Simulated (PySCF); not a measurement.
Species: C4H4F3S (doublet state).
Atom-mapped SMILES: `[CH3:1][S:2]/[CH:3]=[C:4]\[C:5]([F:6])([F:7])[F:8]` (hydrogens: H9, H10, H11 on C1; H12 on C3)

Structure used (GFN2-xTB), in Å, numbered top down from 1:
```xyz
12
C4H4F3S angstrom
C     -2.5462   -0.4924    0.3991
S     -0.9036   -0.2284    1.1301
C      0.0511    0.0469   -0.3720
C      1.3112    0.2901   -0.4469
C      2.5029    0.4638    0.3751
F      2.3862    1.4860    1.2494
F      2.7894   -0.6311    1.1112
F      3.6027    0.7210   -0.3526
H     -3.2186   -0.6720    1.2320
H     -2.8605    0.3969   -0.1391
H     -2.5282   -1.3619   -0.2513
H     -0.5852   -0.0197   -1.2404
```

The hyperfine couplings belong to this conformer and change with its torsions.

Level of theory: UKS B3LYP, pcH-1 on C F H S, non-relativistic, mean-field spin-orbit, GIAO (PySCF). The structure is a single GFN2-xTB conformer in the gas phase; no vibrational or solvent corrections. A GFN2-xTB geometry isn't a minimum of the functional, and hyperfine couplings can be far from their values at a DFT geometry. No stability test was run, so a lower SCF solution isn't excluded.

Q: The isotropic 13C couplings are +313.5, +16.5, -5.6, -1.1 MHz. Assign them to C1; C3; C4; C5.

A: 
```
site  a_iso (MHz)  ρ(0) (bohr⁻³)                 position  distance from C4 (Å)  spin population  largest |T| (MHz)
  C1         -1.1        -0.0010          3 bonds from C4                  4.03             0.00                1.7
  C3         -5.6        -0.0049           1 bond from C4                  1.29            -0.17               16.3
  C4       +313.5        +0.2795  largest spin population                  0.00            +0.97              135.6
  C5        +16.5        +0.0147           1 bond from C4                  1.46             0.00               10.8
```

Q: The isotropic 1H couplings, averaged over equivalent nuclei, are +120.5, +2.1 MHz. Assign them to H9/H10/H11; H12.

A: 
```tsv
site	a_iso (MHz)	ρ(0) (bohr⁻³)	position	distance from C4 (Å)	bound to	spin population there	largest |T| (MHz)
H9/H10/H11	+2.1	+0.0005	4 bonds from C4	4.43	C1	0.00	1.8
H12	+120.5	+0.0270	2 bonds from C4, on C3 of spin population -0.17	2.08	C3	-0.17	10.4
```

ρ(0) is the spin density at the nucleus and T the dipolar tensor; a_iso includes a spin–orbit part; entries for several nuclei are means. Largest spin populations (Mulliken): C4 (+0.97), C3 (-0.17) and S2 (+0.10). No atom but C4 exceeds +0.15.

β density exceeds α density at some nuclei, such as C3 (-0.0049), spin density in bohr⁻³. In a single determinant that takes different orbitals for the two spins, that is spin polarisation.

Means are taken over nuclei equivalent by connectivity, which assumes that they swap fast. The three 1H nuclei of mean +2.1 MHz run from -0.9 to 8.0 MHz in the frozen geometry.

The PySCF run behind this (12 atoms in its input) took 66 s of wall time on one thread of Arm Neoverse V1, with a peak memory of 0.94 GiB. The host was shared, so the time is rough.
